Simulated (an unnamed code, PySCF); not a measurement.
Pulling on the Ge1–H3 bond in GeH4Se (SMILES [GeH3][SeH]) (multiplicity 1 held, fragments rigid). Energies count from the point at 1.537 Å.
Geometry at that point (charge 0, multiplicity 1):
| atom | x (Å) | y (Å) | z (Å) |
|---|---|---|---|
| Ge | -1.0910 | 0.3986 | 0.1388 |
| Se | 1.1127 | -0.4468 | -0.1569 |
| H | -1.3102 | 1.6431 | -0.7359 |
| H | -2.0123 | -0.7439 | -0.3094 |
| H | -1.3395 | 0.7445 | 1.6154 |
| H | 1.7428 | 0.7929 | 0.3247 |

R- and RO- levels are restricted; in cc, def2 and unpolarised 6-31G sets they are followed outwards from rest. Unrestricted levels (U-) break spin symmetry where that is lower. Curves can end on different states.

Correlated levels freeze the cores. Filled d and f shells under p-block atoms count as core. Rows in 3-21G, LANL2DZ carry no dispersion term and start afresh at each structure; the Pople sets are all-electron and without relativity. LANL2DZ brings its own core potentials from Na on.

Run with the unnamed code; PySCF for 3-21G rows, LANL2DZ rows. Values without a source in brackets are computed.

```
level              energy at R = 4.918 Å (eV)
-----------------  --------------------------
R-HF/3-21G                              7.404
R-HF/cc-pVTZ                            7.021
R-r2SCAN/cc-pVTZ                        4.984
U-r2SCAN/cc-pVTZ                        3.568
U-B3LYP/LANL2DZ                         3.617
U-B3LYP/cc-pVTZ                         3.619
U-wB97X-V/cc-pVTZ                       3.769
R-SCS-MP2/cc-pVTZ                         [?]
R-CCSD(T)/cc-pVTZ                       3.168
```

At this distance restricted CCSD(T) has broken down (T1 = 0.085): its perturbative triples overshoot on the closed-shell reference, so its 3.168 eV, below all the unrestricted values, is a failure of the method and not the bond's true energy.

Question: Some entries are withheld; supply them.

Answer: 
- R-SCS-MP2/cc-pVTZ, energy at R = 4.918 Å (eV): 4.668

Doubts at one or more of the structures used: a restricted determinant that unrestricted orbitals would lower (R-HF/3-21G, R-HF/cc-pVTZ, R-r2SCAN/cc-pVTZ, R-SCS-MP2/cc-pVTZ, R-CCSD(T)/cc-pVTZ); a spin-contaminated determinant (U-r2SCAN/cc-pVTZ, U-B3LYP/LANL2DZ, U-B3LYP/cc-pVTZ, U-wB97X-V/cc-pVTZ); other coupled-cluster roots lie near (R-CCSD(T)/cc-pVTZ); T1 above 0.05 (R-CCSD(T)/cc-pVTZ).
